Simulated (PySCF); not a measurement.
C2H4AlBr, singlet, geometry from GFN2-xTB (such geometries of metal compounds can be far from the true shape); B3LYP/6-31G, IEF-PCM(water) (PySCF).

Starting point, a job that works:

Here is a job for PySCF.
```python
from pyscf import gto, scf, dft, solvent

mol = gto.M(
    atom='''
Al   -0.573935   -0.576746   -0.141677
H    -2.008428   -0.870210    0.317554
Br    0.342622    1.279704    0.747261
C     0.244768   -1.835642   -1.414288
C    -0.563103   -2.843082   -1.752293
H     1.241747   -1.805533   -1.856618
H    -0.291436   -3.633801   -2.438818
H    -1.562495   -2.910060   -1.334960
''',
    basis='6-31g',
    charge=0,
    spin=0,
    verbose=4,
)

mf = dft.RKS(mol)
mf.xc = 'b3lyp'
mf = mf.PCM()
mf.with_solvent.method = 'IEF-PCM'
mf.with_solvent.eps = 78.3553
mf.kernel()
```

It converges to -2894.86186 Eh.

Edit:
```diff
 mf = mf.PCM()
-mf.with_solvent.method = 'IEF-PCM'
+mf.with_solvent.method = 'IEFPCM-SMD'
 mf.with_solvent.eps = 78.3553
```

### Question
What does the program do after this edit?

### Answer
The model's name is misspelt. The program stops before any SCF cycle: `RuntimeError: Unknown implicit solvent model: IEFPCM-SMD`.

Edit:
```diff
 mf.with_solvent.method = 'IEF-PCM'
-mf.with_solvent.eps = 78.3553
+mf.with_solvent.eps = 'water'
 mf.kernel()
```

### Question
What happens when this is run?

### Answer
Eps was given the solvent's name. The program stops before any SCF cycle: `TypeError: unsupported operand type(s) for -: 'str' and 'float'`.

Edit:
```diff
 mf.xc = 'b3lyp'
-mf = mf.PCM()
-mf.with_solvent.method = 'IEF-PCM'
-mf.with_solvent.eps = 78.3553
+mf.PCM()
 mf.kernel()
```

### Question
What does the program do after this edit?

### Answer
mf.PCM() returns a new object, which wasn't kept. The run ends without an error, but with the wrong result: -2894.85348 Eh against -2894.86186 Eh for the correct input (5.26 kcal/mol).
